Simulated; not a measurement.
Reaction (ligand exchange at the Sn–C bond): `NC#[C][SnH2][OH]` + HCl → `[OH][SnH2][Cl]` + `C#CN`

Program: an electronic-structure code. Geometries: PBE0-D4/def2-TZVP. ΔE: electronic, gas phase. CBS: MP2 limit from def2 TZ/QZ plus the TZ coupled-cluster correction, frozen cores. This one scheme is used for every species. Functionals use def2-TZVPP. Elements past krypton have def2 core potentials. For Sn outer-core shells are correlated without core-valence functions, which leaves a few kJ/mol of doubt a bond. Each species was taken in one conformer, which may not be the lowest.

| species | PBE0-D4 energy (Eh) |
| --- | --- |
| `NC#[C][SnH2][OH]` | -423.28951 |
| HCl | -460.66564 |
| `[OH][SnH2][Cl]` | -751.40140 |
| `C#CN` | -132.58132 |

Work out ΔE.

ΔE = (-751.40140) + (-132.58132) − (-423.28951) − (-460.66564) = -0.02757 Eh = -0.75 eV. CCSD(T)/CBS gives -0.72 eV.

Largest T1 diagnostic among the species: 0.014.

In def2-TZVPP, CCSD(T) changes the Hartree–Fock value by +0.24 eV (the triples alone add +0.03 eV) and MP2 changes it by +0.23 eV.

Wall times of runs on species here (2 to 10 atoms): PBE0-D4/def2-TZVPP single point (4 runs), 0.2 to 2.2 s each; CCSD(T)/def2-TZVPP single point (4 runs), 0.25 s to 2 min each. They ran on 2 to 4 threads of Intel Xeon at 2.6 GHz (where recorded). Some hosts were shared, and the program was a development build.
